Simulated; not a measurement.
The mean radii <r> (bohr) of the occupied orbitals of an atom or ion are listed with their occupations. Calculated with a radial shooting solver on a logarithmic mesh with Libxc functionals: Dirac Kohn-Sham, PBE, spin-unpolarised, spherical densities, point nucleus.

orbital  occ.      <r>
1s1/2       2  0.01008
2s1/2       2  0.04145
2p1/2       2  0.03247
2p3/2       4  0.04557
3s1/2       2   0.1098
3p1/2       2   0.1020
3p3/2       4   0.1253
3d3/2       4   0.1069
3d5/2       6   0.1133
4s1/2       2   0.2359
4p1/2       2   0.2322
4p3/2       4   0.2751
4d3/2       4   0.2667
4d5/2       6   0.2782
4f5/2       6   0.2577
4f7/2       8   0.2631
5s1/2       2   0.4690
5p1/2       2   0.4788
5p3/2       4   0.5641
5d3/2       4   0.5998
5d5/2       6   0.6259
6s1/2       2   0.9741
6p1/2       2    1.051
5f5/2       6   0.7452
5f7/2       8   0.7638
6p3/2       4    1.299
7s1/2       1    2.638
6d3/2     3.6    1.839
6d5/2     5.4    2.032

Name the element and its charge. Open shells, if any, are shared by 2j + 1.

Answer. Z = 110, darmstadtium, charge 0: Ds in [Rn] 5f14 6d9 7s1. The 1s radius gives Z: for a bare nucleus <r> = (2 gamma + 1)/(2Z) with gamma = sqrt(1 - (Z/c)^2), 0.009967 bohr for Z = 110, and screening makes it slightly larger (0.01008 here). The occupations add up to 110, and the charge is Z minus that.

Time and hardware: the run behind this took 0.24 s (wall time) on one thread (processor not recorded).
